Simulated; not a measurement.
Reactions of C$_{4}$H$_{7}$FSi, SMILES `CC1(F)C=C1[SiH3]`.

Isolated molecules relaxed with PBE0-D4/def2-TZVP; ΔE leaves out vibrations. CCSD(T)/CBS adds triple-zeta CCSD(T) − MP2 to the extrapolated MP2 energy (def2 sets, frozen cores). Elements past krypton have def2 core potentials. For Ge, Se, Sn, Te outer-core shells are correlated without core-valence functions, which leaves a few kJ/mol of doubt a bond. Scalar relativity is left out up to krypton. One conformer a species, not always the lowest. Close contacts that the SMILES don't draw, and that count in the energies: O···B 1.68 Å in `BCO`.

(1) Order these by ΔE at CCSD(T)/CBS, lowest first. (An estimate is asked.)
A. `CC1(F)C=C1[SiH3]` + `BCO` → `BCO[SiH3]` + `CC1(F)C=C1`
B. `CC1(F)C=C1[SiH3]` + `OB(O)[TeH]` → `OB(O)[Te][SiH3]` + `CC1(F)C=C1`
C. `CC1(F)C=C1[SiH3]` + `[OH][Sn]([F])([F])[F]` → `[F][Sn]([F])([F])[O][SiH3]` + `CC1(F)C=C1`
D. `CC1(F)C=C1[SiH3]` + `OC(O)Cl` → `COC(O)Cl` + `FC1C=C1[SiH3]`
E. `CC1(F)C=C1[SiH3]` + `[CH2]1[GeH2][Se]1` → `[SiH3][GeH]1[CH2][Se]1` + `CC1(F)C=C1`
F. `CC1(F)C=C1[SiH3]` + `CO[Si](F)(F)S` → `CO[Si](F)(F)SC` + `FC1C=C1[SiH3]`
G. `CC1(F)C=C1[SiH3]` + `[CH3][AlH][OH]` → `[CH3][AlH][O][SiH3]` + `CC1(F)C=C1`

Largest T1 diagnostic: 0.015, for `[OH][Sn]([F])([F])[F]`.

Answers

(1) G (-84.2 kJ/mol), C (-75.3 kJ/mol), A (-61.4 kJ/mol), B (-44.7 kJ/mol), E (-7.8 kJ/mol), F (+28.8 kJ/mol), D (+60.2 kJ/mol).

Wall times of runs on species here (6 to 13 atoms): PBE0-D4/def2-TZVP relaxation (17 runs), 16 to 94 s each on 2 to 8 threads, plus one NVIDIA H100 GPU for one of the runs; PBE0-D4/def2-TZVP vibrational analysis (13 runs), 49 s to 4.9 min each on 2 to 8 threads. They ran on various AMD EPYC, Arm Neoverse and Intel Xeon processors (where recorded). Some hosts and some GPUs were shared with other jobs. The program was a development build.
